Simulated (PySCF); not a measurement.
# How methods differ on the fine-structure interval of Fr⁵⁰⁺

Fr⁵⁰⁺ [Kr] 4d1 [4d3/2^1, M_J = 3/2] → Fr⁵⁰⁺ [Kr] 4d1 [4d5/2^1, M_J = 5/2], as a difference of total energies. All numbers are calculated (PySCF 2.14, the two-component X2C-1e Hamiltonian, in an even-tempered Gaussian basis (16 s from 7.4 bohr⁻², ratio 2.8; 14 p from 9.6 bohr⁻², ratio 2.8; 9 d from 9.6 bohr⁻², ratio 2.8; 3 f from 34 bohr⁻², ratio 3)). Correlated levels: [Ar] 3d10 frozen; the 94 highest virtual spinors dropped. "Screened" scales the spin-orbit matrix elements by Boettger's factors to mimic the two-electron term; Breit and QED terms are absent.

```tsv
method	fine-structure interval (cm⁻¹)
GHF (screened spin-orbit)	380120
GMP2 (screened spin-orbit)	381100
GHF (bare spin-orbit)	430150
```
